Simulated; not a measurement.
Reactions of BFH$_{7}$NSi$_{2}$ (`B[SiH](F)[SiH2]N`).

Isolated molecules relaxed with PBE0-D4/def2-TZVP; ΔE leaves out vibrations. CCSD(T)/CBS is the MP2 limit (def2-TZVPP, def2-QZVPP) plus CCSD(T) − MP2 in def2-TZVPP, frozen cores. This one scheme is used for every species. For Br, Ge outer-core shells are correlated without core-valence functions, which leaves a few kJ/mol of doubt a bond. Scalar relativity is left out up to krypton. Each species was taken in one conformer, which may not be the lowest.

```csv
reaction,MP2/CBS(def2) (eV),HF/CBS(def2) (eV),CCSD(T)/CBS(def2) (eV)
`B[SiH](F)[SiH2]N` + `C=CN[SiH3]` → `BN([SiH3])C=C` + `N[SiH2][SiH2]F`,-1.71,-1.56,-1.63
`B[SiH](F)[SiH2]N` + `C=CN=C` → `B[SiH](F)C=C` + `C=N[SiH2]N`,-1.03,-1.11,-0.93
`B[SiH](F)[SiH2]N` + `C[Si](C)(F)Br` → `N[SiH2][SiH](F)Br` + `B[Si](C)(C)F`,0.16,0.13,0.16
`B[SiH](F)[SiH2]N` + `OCCO[SiH3]` → `N[SiH2][SiH](F)[SiH3]` + `BOCCO`,-0.70,-0.59,-0.73
`B[SiH](F)[SiH2]N` + `COCO` → `N[SiH2][SiH](O)F` + `BCOC`,-1.98,-1.86,-1.85
`B[SiH](F)[SiH2]N` + `N=C(F)S` → `N=C(F)S[SiH2]N` + `B[SiH2]F`,-0.91,-0.90,-0.81
`B[SiH](F)[SiH2]N` + `BC([SiH3])Br` → `BC(B)[SiH3]` + `N[SiH2][SiH](F)Br`,-2.48,-2.25,-2.33
`B[SiH](F)[SiH2]N` + `[SH][GeH3]` → `B[S][GeH3]` + `N[SiH2][SiH2]F`,-1.31,-1.17,-1.21
`B[SiH](F)[SiH2]N` + NH₃ → `N[SiH2]N` + `B[SiH2]F`,-0.81,-0.99,-0.73
`B[SiH](F)[SiH2]N` + `O[SiH2][SiH3]` → `N[SiH2]O[SiH2][SiH3]` + `B[SiH2]F`,-1.55,-1.74,-1.47
```

Largest T1 diagnostic: 0.014, for `N=C(F)S`.

Wall times of runs on species here (4 to 14 atoms): PBE0-D4/def2-TZVPP single point (27 runs), 0.46 to 6 s each on 2 to 4 threads, plus one NVIDIA H100 GPU for 2 of the runs; PBE0-D4/def2-TZVP vibrational analysis (15 runs), 7.5 s to 6.3 min each on 2 to 4 threads, plus one NVIDIA H100 GPU for 2 of the runs. They ran on various AMD EPYC, Arm Neoverse and Intel Xeon processors (where recorded). Some hosts and some GPUs were shared, so the times are rough. The program was a development build.
